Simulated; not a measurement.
The numbers below are computed, except where a source is named.
Hs II, 107 electrons, occupied as [Rn] 5f13.5 6d5 7s2 7p0.5 (fractional occupations, a model configuration). Level of theory: scalar-relativistic Kohn-Sham, SCAN, spin-polarised, spherical densities, finite nucleus; open shells are filled with parallel spins first (spin-orbit coupling, left out, can overturn this in heavy ions); meta-GGA in the generalised Kohn-Sham scheme; Fermi nuclear charge, rms radius 5.97 fm (estimated from 0.836 A^(1/3) + 0.57 fm) (a radial shooting solver on a logarithmic mesh with Libxc functionals). Some entries of the table are withheld. Estimate them.

| orbital | occ. | eigenvalue (hartree) | r(max) (bohr) |
|---|---|---|---|
| 1s up | 1 | -6405.760 | 0.005801 |
| 1s down | 1 | -6405.760 | 0.005801 |
| 2s up | 1 | -1282.972 | 0.03680 |
| 2s down | 1 | -1282.967 | 0.03680 |
| 2p up | 3 | -988.4381 | 0.03346 |
| 2p down | 3 | -988.4332 | 0.03346 |
| 3s up | 1 | -341.2426 | 0.1059 |
| 3s down | 1 | -341.2377 | 0.1059 |
| 3p up | 3 | -262.0134 | 0.1132 |
| 3p down | 3 | -262.0073 | 0.1132 |
| 3d up | 5 | -209.9273 | 0.09365 |
| 3d down | 5 | -209.9196 | 0.09365 |
| 4s up | 1 | -96.01552 | 0.2348 |
| 4s down | 1 | -96.00619 | 0.2348 |
| 4p up | 3 | -70.29030 | 0.2594 |
| 4p down | 3 | -70.28331 | 0.2594 |
| 4d up | 5 | -50.35919 | 0.2621 |
| 4d down | 5 | -50.35046 | 0.2621 |
| 4f up | 7 | -31.33767 | 0.2221 |
| 4f down | 7 | -31.32676 | 0.2222 |
| 5s up | 1 | -24.26838 | 0.4710 |
| 5s down | 1 | -24.23271 | 0.4708 |
| 5p up | 3 | -15.84542 | 0.5349 |
| 5p down | 3 | -15.81096 | 0.5351 |
| 5d up | 5 | -8.70362 | 0.5892 |
| 5d down | 5 | -8.67109 | 0.5895 |
| 6s up | 1 | -4.36431 | 0.9546 |
| 6s down | 1 | -4.29638 | 0.9529 |
| 6p up | 3 | -2.26026 | 1.158 |
| 6p down | 3 | -2.16831 | 1.153 |
| 5f up | 7 | (1) | (2) |
| 5f down | 6.5 | (3) | (4) |
| 7s up | 1 | -0.66136 | (5) |
| 6d up | 5 | -0.64728 | 1.536 |
| 7s down | 1 | -0.57363 | (6) |
| 7p up | 0.5 | -0.31373 | 3.043 |

Answer. 
(1) 5f up eigenvalue (hartree): -2.15450
(2) 5f up r(max) (bohr): 0.6665
(3) 5f down eigenvalue (hartree): -2.11047
(4) 5f down r(max) (bohr): 0.6659
(5) 7s up r(max) (bohr): 2.243
(6) 7s down r(max) (bohr): 2.274

Cost: the calculation behind this took 0.52 s of wall time on one thread (processor not recorded).
